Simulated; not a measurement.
Saddle point of CH₆O₂Si, closed shell (CH₄OSi ([O][CH][SiH3]) + H₂O → CH₄OSi ([OH][CH][SiH2]) + H₂O; bonds formed: H1–O7, O5–H6; bonds broken: H1–Si2, H6–O7), PBE0-D4/def2-TZVP structure:

H1  (-0.425, 1.119, 0.739)
Si2  (1.247, 0.423, 0.110)
C3  (0.278, -1.221, -0.154)
H4  (0.754, -2.216, -0.227)
O5  (-0.966, -1.252, -0.202)
H6  (-1.426, -0.087, 0.145)
O7  (-1.544, 0.946, 0.607)
H8  (2.635, -0.062, 0.396)
H9  (1.291, 0.770, -1.357)
H10  (-1.843, 1.580, -0.057)
(Å)

Energies are electronic, without zero-point energy. Barriers and step energies count from the start structure reached by relaxing down the imaginary mode; all methods use the PBE0-D4 structures, on which another method's saddle can fall below an end. Basis: def2-TZVPP, with def2-QZVPP for the basis limit; cores frozen in the correlated methods. B3LYP uses VWN-RPA correlation. Extrapolation: Hartree–Fock as exp(−7.88 √X), correlation as X^−2.97.

| method | barrier (eV) | step energy (eV) |
| --- | --- | --- |
| SPW92 | 0.920 | 0.471 |
| PBE-D4 | ? | 0.679 |
| BLYP-D4 | 1.571 | 0.805 |
| r2SCAN-D4 | 1.550 | 0.779 |
| B97M-V | ? | 0.794 |
| PBE0-D4 | 1.597 | 0.813 |
| B3LYP-D4 | 1.756 | 0.899 |
| r2SCAN0-D4 | 1.725 | 0.872 |
| BHLYP-D4 | ? | 1.081 |
| CAM-B3LYP-D4 | 1.838 | 1.019 |
| wB97X-V | 1.919 | 1.132 |
| wB97M-V | 1.867 | 1.020 |
| B2PLYP | 1.880 | 0.946 |
| PBE-QIDH | 1.840 | 0.943 |
| RPA on PBE | 1.939 | 0.955 |
| HF | 2.657 | 1.462 |
| MP2 | 1.953 | 0.986 |
| CCSD | 2.080 | 1.048 |
| CCSD(T) | 1.941 | 0.937 |

**Question.** Fill in the withheld barriers. (Judge from chemistry; the value comes from the calculation.)

**Answer.** By the calculation: B97M-V 1.755; BHLYP-D4 2.054; PBE-D4 1.340 eV. Each is the energy of the saddle less that of the start structure, by the same method.

For comparison, the barrier by CCSD(T) at an estimated basis limit (MP2 extrapolated from triple and quadruple zeta, plus CCSD(T) − MP2 in triple zeta) is 1.964 eV.

No T1 diagnostic of these runs exceeds 0.018. The restricted Hartree–Fock reference is unstable towards an unrestricted one at one or more of these structures. A large double-excitation amplitude points to some diradical character; no triplet was computed.

Labels in which every atom is bracketed show which atoms are joined, not bond orders.

For scale, one of the runs: CCSD(T)/def2-TZVPP, 219 basis functions, launched by `dft run in.yaml --threads 4 --pin off --events-out ev --progress --plain --max-ram 9574MiB`. The run took 62 s on 4 CPU threads of an Arm Neoverse V2 (shared host), with 3.4 GiB of host memory at its peak.
